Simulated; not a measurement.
Consider the formal exchange of groups at a C–Si bond: `C[SiH2][Al]([F])[Cl]` + `CO[SiH2][GeH3]` → `CO[SiH](C)[GeH3]` + `[F][Al]([SiH3])[Cl]`.

Calculated with an electronic-structure code (gas phase, PBE0-D4/def2-TZVP geometries, no zero-point term in ΔE). CCSD(T)/CBS adds triple-zeta CCSD(T) − MP2 to the extrapolated MP2 energy (def2 sets, frozen cores). For Ge outer-core shells are correlated without core-valence functions, which leaves a few kJ/mol of doubt a bond. Scalar relativity is left out up to krypton. One conformer a species, not always the lowest.

`C[SiH2][Al]([F])[Cl]`:

```xyz
10

C     1.110   -0.328    1.195
Si    0.488    0.496   -0.372
Al   -1.784   -0.162   -0.956
F    -2.615   -1.243   -0.031
Cl   -2.794    0.588   -2.628
H     1.109   -1.415    1.089
H     2.130   -0.006    1.416
H     0.477   -0.072    2.047
H     0.510    1.981   -0.231
H     1.369    0.161   -1.528
```

`CO[SiH2][GeH3]`:

Z-matrix (Å, degrees):
```
C
O 1 1.408
H 1 1.091 2 108.2
H 1 1.096 2 111.6 3 119.2
H 1 1.096 2 111.6 3 -119.3
Si 2 1.646 1 122.8 3 177.1
Ge 6 2.388 2 112.4 1 62.4
H 6 1.483 2 106.0 1 -176.9
H 6 1.493 2 110.4 1 -58.5
H 7 1.540 6 111.7 2 -61.8
H 7 1.538 6 111.6 2 59.1
H 7 1.539 6 109.8 2 179.0
```

`CO[SiH](C)[GeH3]`:

```xyz
15

C     0.701    1.788   -1.370
O    -0.389    1.158   -0.742
Si   -0.370   -0.426   -0.285
C    -2.064   -0.822    0.368
Ge    1.315   -0.827    1.364
H     0.402    2.804   -1.637
H     0.998    1.262   -2.285
H     1.571    1.846   -0.707
H    -0.047   -1.277   -1.473
H    -2.125   -1.872    0.664
H    -2.298   -0.206    1.239
H    -2.820   -0.636   -0.399
H     2.720   -0.424    0.877
H     1.371   -2.324    1.724
H     1.035   -0.046    2.662
```

`[F][Al]([SiH3])[Cl]`:

Z-matrix (Å, degrees):
```
Si
Al 1 2.432
H 1 1.486 2 110.9
H 1 1.488 2 109.7 3 -120.5
H 1 1.488 2 109.8 3 120.5
Cl 2 2.088 1 123.5 3 0.5
F 2 1.645 1 119.9 3 -179.5
```

| species | CCSD(T)/CBS(def2) energy (Eh) |
| --- | --- |
| `C[SiH2][Al]([F])[Cl]` | -1131.88791 |
| `CO[SiH2][GeH3]` | -2483.24690 |
| `CO[SiH](C)[GeH3]` | -2522.52701 |
| `[F][Al]([SiH3])[Cl]` | -1092.61269 |

**Question.** Work out ΔE.

**Answer.** ΔE = (-2522.52701) + (-1092.61269) − (-1131.88791) − (-2483.24690) = -0.00489 Eh = -3.1 kcal/mol.

Largest T1 diagnostic among the species: 0.012.

In def2-TZVPP, CCSD(T) changes the Hartree–Fock value by −0.8 kcal/mol (the triples alone add −0.1 kcal/mol) and MP2 changes it by −0.8 kcal/mol.

Wall-clock times of runs on species here (7 to 15 atoms): PBE0-D4/def2-TZVPP single point (4 runs), 3 to 4.5 s each; PBE0-D4/def2-TZVP relaxation (4 runs), 19 to 44 s each; PBE0-D4/def2-TZVP vibrational analysis (3 runs), 62 s to 3 min each; CCSD(T)/def2-TZVPP single point (4 runs), 23 s to 6.4 min each. They ran on 2 to 8 threads of Arm Neoverse V1 or Arm Neoverse V2 (where recorded). Some hosts were shared, and the program was a development build.
